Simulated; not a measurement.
All-electron atom: Zr III in [Kr] 4d2 (the NIST ground configuration). Method: scalar-relativistic Kohn-Sham, PBE, spin-unpolarised, spherical densities, point nucleus; computed with a radial shooting solver on a logarithmic mesh with Libxc functionals.

Radial electron density D(r) = 4 pi r^2 rho(r):

| r (bohr) | D(r) (e/bohr) |
|---|---|
| 0.00329 | 5.680 |
| 0.004318 | 8.801 |
| 0.005667 | 13.29 |
| 0.007439 | 19.41 |
| 0.009843 | 27.38 |
| 0.01292 | 36.08 |
| 0.01696 | 44.20 |
| 0.02226 | 49.45 |
| 0.02945 | 49.81 |
| 0.03866 | 45.86 |
| 0.05074 | 42.34 |
| 0.0666 | 45.39 |
| 0.08742 | 55.22 |
| 0.1157 | 61.64 |
| 0.1518 | 53.97 |
| 0.1993 | 40.21 |
| 0.2616 | 38.25 |
| 0.3461 | 45.41 |
| 0.4543 | 40.03 |
| 0.5963 | 22.44 |
| 0.7827 | 11.01 |
| 1.027 | 9.397 |
| 1.359 | 7.986 |
| 1.784 | 4.290 |
| 2.342 | 1.515 |
| 3.074 | 0.4165 |
| 4.067 | 0.08717 |
| 5.339 | 0.01132 |
| 7.008 | 0.0006128 |

D(r) has 3 maxima, at r = 0.0261, 0.116, 0.366 bohr, and minima at 0.0528, 0.236 bohr, inside which lie 2.04, 11.09 electrons.

Run time: the calculation behind this needed 0.14 s of wall time on one thread (processor not recorded).
